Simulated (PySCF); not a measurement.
**Frontier orbitals and the lowest excitations**

Species: C7H10.
Structure used (GFN2-xTB), in Å, numbered top down from 1:
```xyz
17
C7H10 angstrom
C     -1.3274   -1.2444   -1.0132
C     -0.9805   -0.1061   -0.4125
C     -1.8323    1.1281   -0.4677
C      0.2511    0.0052    0.3339
C      0.8568    0.9837    1.0246
C      2.0374    0.1396    1.4055
C      1.3475   -0.9979    0.6111
H     -2.2435   -1.3357   -1.5716
H     -0.7054   -2.1216   -0.9650
H     -1.2739    1.9465   -0.9199
H     -2.1118    1.4331    0.5396
H     -2.7347    0.9523   -1.0475
H      0.6209    2.0082    1.2491
H      2.9940    0.4671    0.9993
H      2.1504   -0.0495    2.4727
H      1.0492   -1.8565    1.2100
H      1.8954   -1.3401   -0.2650
```

Level of theory: TDDFT B3LYP/def2-SVPD, vertical, gas phase, core orbitals frozen in the response in PySCF 2.14.0, density-fitted response routines.

Frontier orbitals with the atoms that hold most of them (Löwdin shares over 4%, at most four atoms; ? is withheld):

| orbital | ε (eV) | atoms |
| --- | --- | --- |
| HOMO-3 | -9.08 | C7 28%, C6 27%, C5 12%, C4 7% |
| HOMO-2 | -8.56 | C7 19%, C4 18%, C6 14%, C5 12% |
| HOMO-1 | -8.11 | ? |
| HOMO | ? | C5 24%, C1 22%, C4 17%, C2 15% |
| LUMO | -0.91 | ? |
| LUMO+1 | 0.56 | C3 15%, C1 12%, C5 9%, C7 7% |
| LUMO+2 | 0.97 | C6 20%, H15 12%, H14 12%, C3 10% |

Question: Give the leading atoms of the LUMO.

Answer: C1 (bonded to C and 2 H) 24%; C5 (bonded to 2 C and H) 22%; C2 (bonded to 3 C) 17%; C4 (bonded to 3 C) 14%.

Question: Which atoms hold the HOMO-1, and with what shares?

Answer: C2 (bonded to 3 C) 23%; C4 (bonded to 3 C) 19%; C1 (bonded to C and 2 H) 16%; C5 (bonded to 2 C and H) 10%.

Question: What is the HOMO energy, and the HOMO–LUMO gap?

Answer: ε(HOMO) = -6.25 eV; the gap is 5.34 eV (0.1963 hartree).

Question: The HOMO–LUMO gap is 5.34 eV. Where does the response calculation put the lowest singlet, and from which orbitals?

Answer: S1 is at 5.42 eV (f = 0.506), 0.07 eV above the gap, made of HOMO→LUMO (96%). 

Question: Give energy, strength and leading configuration of S1, S2, S3 and S5, and follow the Löwdin shares of the leading atoms from the occupied to the empty orbital.

Answer: 
- S1 (5.42 eV, f 0.506), HOMO→LUMO (96%): C5 24% → 22%, C1 22% → 24%
- S2 (5.95 eV, f 0.0019), HOMO→LUMO+1 (99%): C5 24% → 9%, C1 22% → 12%, C3 at most 15% → 15%
- S3 (6.40 eV, f 0.0019), HOMO-2→LUMO (90%): C7 19% → at most 15%, C4 18% → 14%, C1 at most 12% → 24%, C5 12% → 22%
- S5 (6.56 eV, f 0.028), HOMO-1→LUMO (82%): C2 23% → 17%, C4 19% → 14%, C1 16% → 24%, C5 10% → 22%

Löwdin shares depend on the basis, the more so with diffuse functions.

One conformer stands for the species.

Time and hardware: the TDDFT B3LYP/def2-SVPD run behind this (17 atoms in its input) needed 43 s on one thread (processor not recorded).
